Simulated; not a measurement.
Program: an electronic-structure code. Geometries: PBE0-D4/def2-TZVP. ΔE: electronic, gas phase. CCSD(T)/CBS is the MP2 limit (def2-TZVPP, def2-QZVPP) plus CCSD(T) − MP2 in def2-TZVPP, frozen cores. This one scheme is used for every species. DFT in def2-TZVPP. Each species was taken in one conformer, which may not be the lowest.

Reaction (formal exchange of groups at a C–Si bond): `C[SiH](Cl)CN` + `C=C=O` → `NCC=C=O` + `C[SiH2]Cl`

`C[SiH](Cl)CN`:

```xyz
13

C    -2.068    0.313    0.093
Si   -0.278    0.711   -0.215
Cl    0.369    2.038    1.242
C     0.809   -0.809   -0.092
N     2.214   -0.460   -0.230
H    -2.677    1.218    0.051
H    -2.438   -0.382   -0.665
H    -2.203   -0.144    1.076
H    -0.090    1.397   -1.516
H     0.549   -1.354    0.831
H     0.516   -1.459   -0.926
H     2.808   -1.273   -0.129
H     2.489    0.205    0.481
```

`C=C=O`:

Cartesian coordinates in Å:
```
C -0.274 -0.443 -0.150
C 0.387 0.625 0.213
O 0.971 1.570 0.534
H 0.197 -1.411 -0.071
H -1.281 -0.342 -0.525
```

`NCC=C=O`:

Cartesian coordinates in Å:
```
N 0.285 -1.483 0.109
C 0.525 -0.075 0.398
C -0.255 0.824 -0.519
C -1.416 1.327 -0.181
O -2.431 1.785 0.135
H 0.885 -2.066 0.682
H 0.506 -1.685 -0.858
H 0.226 0.111 1.434
H 1.582 0.219 0.322
H 0.094 1.042 -1.521
```

`C[SiH2]Cl`:

```xyz
8

C     0.102    0.954    0.317
Si    0.041   -0.825   -0.211
Cl   -1.736   -1.197   -1.190
H     1.041    1.157    0.839
H    -0.725    1.186    0.992
H     0.038    1.617   -0.548
H     0.100   -1.742    0.954
H     1.139   -1.152   -1.154
```

```tsv
level	ΔE (eV)
r2SCAN	0.40
SCS-MP2/def2-TZVPP	0.34
```

What does CCSD(T)/CBS give? (Best estimate.)

The calculation gave: +0.38 eV. The listed levels differ from it by 0.02, -0.04 eV.

Largest T1 diagnostic among the species: 0.016.

In def2-TZVPP, CCSD(T) changes the Hartree–Fock value by +0.07 eV (the triples alone add +0.01 eV) and MP2 changes it by +0.09 eV. The D4 term adds +0.06 eV with B3LYP and +0.04 eV with PBE0; it sums over pairs of atoms, weighted by their polarisabilities, and B3LYP, whose exchange is more repulsive, gets the larger term.

B3LYP here is the variant with VWN-RPA as its local correlation; programs differ in this.

CCSD(T)/CBS has its own doubt, a few kJ/mol and more with outer-core shells, so smaller differences from it don't rank the levels.

Wall times of runs on species here (5 to 13 atoms): PBE0-D4/def2-TZVPP single point (4 runs), 0.8 to 3.5 s each on 2 to 4 threads; PBE0-D4/def2-TZVP relaxation (4 runs), 6 to 44 s each on 2 to 4 threads; MP2/def2-QZVPP single point (3 runs), 19 to 33 s each on 2 to 4 threads; CCSD(T)/def2-QZVPP single point, 61 s on 2 threads; PBE0-D4/def2-TZVP vibrational analysis (3 runs), 21 s to 2.8 min each on 2 threads; CCSD(T)/def2-TZVPP single point (4 runs), 6 s to 3.6 min each on 2 to 4 threads. The processor was Arm Neoverse V2 (where recorded). Some hosts were shared, so the times are rough. The program was a development build.
